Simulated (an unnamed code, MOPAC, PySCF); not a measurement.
Constitutional and geometric isomers with formula H8OSi3. Gas-phase values, no solvent. One relaxed conformer stands for each flexible species; it need not be the lowest. Strings in code marks are SMILES.

Quantity: vertical ionisation energy (energy after one electron is removed minus that of the parent at the parent's geometry), in eV.

Level 1: frozen-core MP2/cc-pVTZ // PBE0-D3(BJ)/def2-TZVP (unnamed code)
Level 2: minus the HOMO energy of AM1 // PBE0-D3(BJ)/def2-TZVP (MOPAC)
Level 3: minus the HOMO energy of B3LYP/6-31G* // PBE0-D3(BJ)/def2-TZVP (PySCF)
Level 4: HF/6-31G* // PBE0-D3(BJ)/def2-TZVP (PySCF)

```tsv
species	level 1	level 2	level 3	level 4
`O[SiH2][SiH2][SiH3]` (H–O–Si–Si torsion 178°, O–Si–Si–Si torsion 51°)	9.92	10.37	7.52	9.25
`O[SiH]([SiH3])[SiH3]` (H–O–Si–Si torsion 57°)	9.67	10.08	7.28	9.10
```
